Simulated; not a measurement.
`C[SiH2]OC(F)(F)F` + `N[PH][AlH2]` → `C[SiH2]N[PH][AlH2]` + `OC(F)(F)F`  (ligand exchange at the Si–O bond)

Program: an electronic-structure code. Geometries: PBE0-D4/def2-TZVP. ΔE: electronic, gas phase. CCSD(T)/CBS adds triple-zeta CCSD(T) − MP2 to the extrapolated MP2 energy (def2 sets, frozen cores). Functionals use def2-TZVPP. B3LYP here is the variant with VWN-RPA as its local correlation; programs differ in this. HSE06 is defined as in plane-wave codes. Each species was taken in one conformer, which may not be the lowest.

| level | ΔE (eV) |
| --- | --- |
| PBE0-D4 | 0.34 |
| B3LYP-D4 | 0.40 |
| HSE06-D4 | 0.34 |
| ωB97X-V | 0.42 |
| PBE-QIDH | 0.36 |
| revPBE | 0.37 |
| CCSD(T)/def2-SVP | 0.31 |
| CCSD(T)/def2-TZVPP | 0.37 |

(1) What does CCSD(T)/CBS give? (An estimate is asked.)

Largest T1 diagnostic among the species: 0.013.

## Answers

(1) The program gave: +0.39 eV. The listed levels differ from it by -0.05, 0.01, -0.05, 0.03, -0.03, -0.02, -0.08, -0.02 eV.

Leaving LDA and LC-ωPBE aside and taking each functional with its dispersion term where it has one, the values, not all of them listed here, spread over 0.12 eV, from revPBE-D4 to CAM-B3LYP-D4. The D4 term adds −0.05 eV with B3LYP and −0.03 eV with PBE0; it sums over pairs of atoms, weighted by their polarisabilities, and B3LYP, whose exchange is more repulsive, gets the larger term.

CCSD(T)/CBS has its own doubt, a few kJ/mol and more with outer-core shells, so smaller differences from it don't rank the levels.

Wall-clock times of runs on species here (6 to 14 atoms): revPBE-D4/def2-TZVPP single point (4 runs), 1.3 to 6.5 s each on 2 to 4 threads, plus one NVIDIA H100 GPU for one of the runs; PBE0-D4/def2-TZVP vibrational analysis (3 runs), 60 s to 4.6 min each on 2 to 4 threads. They ran on Arm Neoverse V1 or Arm Neoverse V2 (where recorded). Some hosts and some GPUs were shared, and the program was a development build.
